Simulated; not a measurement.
The einsteinium ion Es3+, 96 electrons, occupied as [Hg] 5f10 6p5.75 6f0.25 (fractional occupations, a model configuration).

All-electron calculation, Dirac Kohn-Sham, LDA (Slater exchange, Perdew-Zunger correlation), spin-unpolarised, spherical densities, point nucleus; open shells fill j = l - 1/2 first. Program: a radial shooting solver on a logarithmic mesh with Libxc functionals.

Energy parts (eV):
| part | energy |
|---|---|
| total | -924873.92 |
| kinetic | 1189904.23 |
| electron-nucleus | -2438524.79 |
| Hartree | 338245.13 |
| exchange-correlation | -14498.49 |

Orbitals (lengths in bohr, moments of r in powers of bohr):
orbital  occ.  eigenvalue (eV)   <1/r>  small-component weight
1s1/2       2        -138903.2   141.8                1.52e-01
2s1/2       2        -26717.33   36.45                3.64e-02
2p1/2       2        -25814.81   36.27                3.65e-02
2p3/2       4        -20262.93   24.82                2.98e-02
3s1/2       2        -6920.120   13.11                1.26e-02
3p1/2       2        -6511.635   12.98                1.26e-02
3p3/2       4        -5207.791   9.936                1.06e-02
3d3/2       4        -4583.316   9.843                1.05e-02
3d5/2       6        -4331.137   9.282                1.00e-02
4s1/2       2        -1857.718   5.619                4.71e-03
4p1/2       2        -1670.303   5.499                4.61e-03
4p3/2       4        -1317.699   4.452                3.84e-03
4d3/2       4        -1026.606   4.281                3.62e-03
4d5/2       6        -963.7675   4.082                3.45e-03
4f5/2       6        -579.8140   3.843                3.11e-03
4f7/2       8        -562.4693   3.769                3.03e-03
5s1/2       2        -449.6563   2.549                1.63e-03
5p1/2       2        -372.9337   2.433                1.53e-03
5p3/2       4        -281.8114   2.032                1.24e-03
5d3/2       4        -170.8165   1.813                1.02e-03
5d5/2       6        -157.3132   1.734                9.58e-04
5f5/2       6         -36.5436   1.232                5.19e-04
5f7/2       4         -34.6280   1.197                4.94e-04
6s1/2       2         -88.7446   1.070                4.02e-04
6p1/2       2         -65.6221  0.9544                3.26e-04
6p3/2    3.75         -50.6460  0.7883                2.36e-04
6d3/2       0         -25.6456  0.5630                1.20e-04
6d5/2       0         -24.4831  0.5374                1.10e-04
6f5/2    0.25         -10.1456  0.2518                2.66e-05
6f7/2       0         -10.0821  0.2502                2.69e-05
7s1/2       0         -25.4146  0.4353                8.03e-05

The highest occupied level is 6f5/2 at -10.146 eV. The configuration is held as typed, so some empty levels lie below it. The density falls to 0.001 e/bohr^3 at r = 3.45 bohr. Summed over all electrons, <r^2> = 54.14 bohr^2, which gives a Langevin (diamagnetic) susceptibility term of -42.9 x 10^-6 cm^3/mol.

Timing: the run behind this needed 0.32 s (wall time) on one thread (processor not recorded).
